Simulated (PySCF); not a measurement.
Field gradients from PBE0/pcSseg-1 densities (PySCF, non-relativistic) at GFN2-xTB geometries, isolated species, one conformer each; χzz is the principal value of largest magnitude, with Q(14N) = 0.02044 b, Q(35Cl) = −0.0817 b, Q(17O) = −0.0256 b. GFN2-xTB bond lengths can be off by several hundredths of an ångström, more for odd bonds, and the gradients follow them. With a basis this small, the couplings can be 20 % off.

Question: Rank these 14N sites by the size of the quadrupole coupling, smallest first.
A. The silicon-bound nitrogen of `C=C(F)[Si@@H]1C[C@@H]1N(C)[SiH3]`
B. The pyridine-type nitrogen of `CCc1sncc1F`
C. The nitrogen bridging silicon atoms of `C=C(C)/C=C\N([SiH3])[SiH2]F`
D. The nitrogen bound to a thiocarbonyl carbon of `NC(=S)CCC(F)(F)F`
E. N6 (amide nitrogen) in `[N:1]#[C:2][Si@@H:3]1[NH:4][SiH2:5][N:6]1[CH:7]=[O:8]`
F. The nitrogen bonded to P and 2 H of `C[P+]1(N)CCC(=O)CC1`

Answer: E (2.261 MHz), C (3.358 MHz), D (4.044 MHz), B (4.502 MHz), F (4.907 MHz), A (5.487 MHz).

Question: Rank these 35Cl sites by the size of the quadrupole coupling, smallest first.
A. The alkyl chlorine of `C=C(C)[Si@H](C)[SiH2]CCl`
B. The silicon-bound chlorine of `C=C(C)[Si@H](Cl)/C=C\C`
C. The chlorine bonded to C of `C=CC1(C=C)C[C@H]1C(=O)Cl`
D. The alkyl chlorine of `C=C[SiH2][C@@](C)(Cl)C[SiH3]`

Answer: B (39.85 MHz), C (61.55 MHz), D (69.88 MHz), A (75.94 MHz).

Question: Rank these 17O sites by the size of the quadrupole coupling, smallest first.
A. O6 (silanol oxygen) in `[CH3:1][C:2](=[O:3])[O:4][Si@H:5]([OH:6])[NH:7][SiH:8]([NH2:9])[NH2:10]`
B. The carbonyl oxygen of `C=CC1(C=C)C[C@H]1C(=O)Cl`
C. The amide oxygen of `N#C[Si@@H]1N[SiH2]N1C=O`
D. The ketone oxygen of `C[P+]1(N)CCC(=O)CC1`

Answer: A (8.288 MHz), B (9.204 MHz), C (9.705 MHz), D (12.71 MHz).

All sites together:

| nucleus | site | Vzz (au) | η | χzz (MHz) |
| --- | --- | --- | --- | --- |
| 14N | N6 (amide nitrogen) in [N:1]#[C:2][Si@@H:3]1[NH:4][SiH2:5][N:6]1[CH:7]=[O:8] | -0.471 | 0.41 | -2.261 |
| 14N | the silicon-bound nitrogen of C=C(F)[Si@@H]1C[C@@H]1N(C)[SiH3] | -1.142 | 0.30 | -5.487 |
| 14N | the pyridine-type nitrogen of CCc1sncc1F | -0.937 | 0.36 | -4.502 |
| 14N | the nitrogen bound to a thiocarbonyl carbon of NC(=S)CCC(F)(F)F | -0.842 | 0.12 | -4.044 |
| 14N | the nitrogen bridging silicon atoms of C=C(C)/C=C\N([SiH3])[SiH2]F | -0.699 | 0.56 | -3.358 |
| 14N | the nitrogen bonded to P and 2 H of C[P+]1(N)CCC(=O)CC1 | -1.022 | 0.11 | -4.907 |
| 35Cl | the silicon-bound chlorine of C=C(C)[Si@H](Cl)/C=C\C | 2.076 | 0.04 | -39.85 |
| 35Cl | the chlorine bonded to C of C=CC1(C=C)C[C@H]1C(=O)Cl | 3.206 | 0.30 | -61.55 |
| 35Cl | the alkyl chlorine of C=C[SiH2][C@@](C)(Cl)C[SiH3] | 3.640 | 0.06 | -69.88 |
| 35Cl | the alkyl chlorine of C=C(C)[Si@H](C)[SiH2]CCl | 3.956 | 0.02 | -75.94 |
| 17O | O6 (silanol oxygen) in [CH3:1][C:2](=[O:3])[O:4][Si@H:5]([OH:6])[NH:7][SiH:8]([NH2:9])[NH2:10] | 1.378 | 0.56 | -8.288 |
| 17O | the carbonyl oxygen of C=CC1(C=C)C[C@H]1C(=O)Cl | -1.530 | 0.37 | 9.204 |
| 17O | the amide oxygen of N#C[Si@@H]1N[SiH2]N1C=O | -1.613 | 0.17 | 9.705 |
| 17O | the ketone oxygen of C[P+]1(N)CCC(=O)CC1 | -2.113 | 0.63 | 12.71 |

Cost: 11 timed runs behind this (PBE0/pcSseg-1 NMR shielding; inputs of 13 to 22 atoms) took 22 s to 2.5 min of wall time each (median 71 s), on one thread of various AMD EPYC, Arm Neoverse and Intel Xeon processors (where recorded). Some hosts were shared with other jobs, which can slow a run.
